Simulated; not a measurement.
Question: All-electron atom: Rf+ in [Rn] 5f14 6d1 7s2 (the NIST ground configuration). All-electron calculation, scalar-relativistic Kohn-Sham, LDA (Slater exchange, Perdew-Wang correlation), spin-unpolarised, spherical densities, point nucleus. Program: a radial shooting solver on a logarithmic mesh with Libxc functionals. Some entries of the table are withheld. Estimate them.

| orbital | occ. | eigenvalue (eV) | <r^2> (bohr^2) |
|---|---|---|---|
| 1s | 2 | -158209.7 | 0.0001799 |
| 2s | 2 | -31096.81 | 0.002646 |
| 2p | 6 | (1) | 0.002578 |
| 3s | 2 | (2) | (3) |
| 3p | 6 | -6349.421 | 0.01951 |
| 3d | 10 | -5097.093 | 0.01646 |
| 4s | 2 | -2227.139 | 0.07693 |
| 4p | 6 | -1642.714 | 0.09400 |
| 4d | 10 | -1165.749 | 0.1014 |
| 4f | 14 | -695.6661 | (4) |
| 5s | 2 | -534.8536 | 0.3068 |
| 5p | 6 | -344.6841 | 0.4036 |
| 5d | 10 | -177.7994 | 0.5376 |
| 6s | 2 | (5) | 1.444 |
| 6p | 6 | -41.9928 | 2.380 |
| 5f | 14 | -26.0193 | 1.066 |
| 7s | 2 | -12.7899 | 10.11 |
| 6d | 1 | -9.6623 | 6.971 |

Answer: 
(1) 2p eigenvalue (eV): -24412.07
(2) 3s eigenvalue (eV): -8152.363
(3) 3s <r^2> (bohr^2): 0.01707
(4) 4f <r^2> (bohr^2): 0.09412
(5) 6s eigenvalue (eV): -86.4323

Time and hardware: the calculation behind this took 0.2 s (wall time) on one thread (processor not recorded).
